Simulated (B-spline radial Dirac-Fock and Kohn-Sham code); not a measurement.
## Magnetic form factor of the 5f shell of Lr²⁴⁺

System: lawrencium as Lr²⁴⁺, [Xe] 4f14 5d10 5f1.

Model: Dirac-Fock densities. Program: a B-spline atomic structure program. ⟨j_K⟩ is the integral of the 5f radial density with the spherical Bessel function j_K(4πsr), s = sin θ/λ.

Hund's rules give S = 1/2, L = 3, J = 5/2 for 5f1, so g = 0.857, and the dipole approximation is F = ⟨j0⟩ + C₂⟨j2⟩ with C₂ = (2 − g)/g = 1.333.

```
s (Å⁻¹)     ⟨j0⟩     ⟨j2⟩    ⟨j4⟩    ⟨j6⟩  F (dipole)
      0   1.0000   0.0000  0.0000  0.0000      1.0000
   0.05   0.9893   0.0043  0.0000  0.0000      0.9950
    0.1   0.9577   0.0168  0.0001  0.0000      0.9801
   0.15   0.9071   0.0365  0.0005  0.0000      0.9558
    0.2   0.8402   0.0619  0.0015  0.0000      0.9227
   0.25   0.7603   0.0910  0.0035  0.0001      0.8817
    0.3   0.6716   0.1218  0.0068  0.0002      0.8340
   0.35   0.5782   0.1521  0.0117  0.0005      0.7809
    0.4   0.4840   0.1798  0.0184  0.0011      0.7237
   0.45   0.3927   0.2033  0.0268  0.0020      0.6638
    0.5   0.3074   0.2214  0.0369  0.0033      0.6026
    0.6   0.1634   0.2386  0.0605  0.0080      0.4815
    0.7   0.0619   0.2307  0.0854  0.0156      0.3694
    0.8   0.0024   0.2027  0.1072  0.0261      0.2726
    0.9  -0.0226   0.1628  0.1225  0.0387      0.1944
      1  -0.0237   0.1191  0.1292  0.0519      0.1352
    1.1  -0.0112   0.0784  0.1273  0.0643      0.0934
    1.2   0.0065   0.0448  0.1179  0.0742      0.0662
    1.4   0.0371   0.0040  0.0859  0.0836      0.0424
    1.6   0.0494  -0.0070  0.0505  0.0786      0.0401
```

Radial moments of the shell: ⟨r²⟩ = 0.5841, ⟨r⁴⟩ = 0.4971, ⟨r⁶⟩ = 0.5643 in powers of bohr.

Values without a named source are computed, but for edge energies of neutral atoms, which are taken from tables.
